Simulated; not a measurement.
A CCSD(T) single point on C$_{2}$H$_{5}$FZn, SMILES `[CH3][Zn][CH2]F`.

```yaml
crystal:
  periodic: [false, false, false]
  atoms:
    - {symbol: C, position_ang: [-0.616732, 1.539701, -1.050127]}
    - {symbol: Zn, position_ang: [-0.025257, 0.039456, 0.025964]}
    - {symbol: C, position_ang: [0.592087, -1.499401, 1.093389]}
    - {symbol: F, position_ang: [1.348350, -2.356274, 0.277102]}
    - {symbol: H, position_ang: [-0.243606, 1.455211, -2.074001]}
    - {symbol: H, position_ang: [-0.255495, 2.485194, -0.637555]}
    - {symbol: H, position_ang: [-1.707918, 1.586169, -1.092653]}
    - {symbol: H, position_ang: [-0.232827, -2.089863, 1.506556]}
    - {symbol: H, position_ang: [1.229897, -1.206392, 1.934325]}
basis:
  gaussian: {orbitals: def2-TZVPP}
correlation: {method: ccsd_t, frozen_orbitals: {C: 1, F: 1, H: 0, Zn: 9}}
```

```sh
$ dft run in.yaml --threads 4 --pin off --events-out ev --progress --plain --max-ram 10444MiB
```

The program prints (abridged):

```
Functional definition: HF
1414 factors; integrals over basis functions are off by at most 1.2e-3 eV
mean field evaluation 1: about -53220.2917 eV, gradient 3.5e1 eV
mean field evaluation 2: about -53220.5665 eV, gradient 3.5e1 eV
mean field evaluation 4: about -53223.3014 eV, gradient 6.3e0 eV
mean field evaluation 8: about -53223.3572 eV, gradient 5.8e-1 eV
mean field -53223.35795056 eV, -1955.9223285955 hartree, gradient 1.4e-6 eV, S^2 0.000000; 0 other end points of the search recorded, 0 dependent functions left out
12 core orbitals not correlated: weight in the atoms' cores, before any rotation towards them, 1.000 or more for the frozen orbitals, at most 0.000 for the correlated occupied ones
reference -53223.35795056 eV, -1955.9223285955 hartree; 16, 16 occupied and 199, 199 virtual orbitals, 1414 factors
second order -30.48723397 eV of doubles, -0.00000000 eV of singles
cycle   1  -28.91896680 eV  change     1.6e0 eV  update   1.3e-1
cycle   2  -29.71314009 eV  change   -7.9e-1 eV  update   5.2e-2
cycle   3  -29.89533396 eV  change   -1.8e-1 eV  update   2.0e-2
cycle   4  -29.87444482 eV  change    2.1e-2 eV  update   6.5e-3
cycle   5  -29.86446052 eV  change    1.0e-2 eV  update   2.6e-3
cycle   6  -29.86703830 eV  change   -2.6e-3 eV  update   9.1e-4
cycle   7  -29.86702931 eV  change    9.0e-6 eV  update   3.3e-4
cycle   8  -29.86655558 eV  change    4.7e-4 eV  update   1.1e-4
cycle   9  -29.86661183 eV  change   -5.6e-5 eV  update   3.8e-5
cycle  10  -29.86665525 eV  change   -4.3e-5 eV  update   1.6e-5
cycle  11  -29.86661955 eV  change    3.6e-5 eV  update   7.7e-6
perturbative correction -1.00145827 eV, -0.0368029127 hartree
Total energy: -53254.22602839 eV, -1957.0567095324 hartree
```

It took 39 s on 4 threads of an Intel Xeon 6975P-C on a shared host, with 4.1 GiB of host memory at the peak.

MP2 recovers 98.8 % of the CCSD(T) correlation energy and the triples give 3.2 %; T1 = 0.0134.
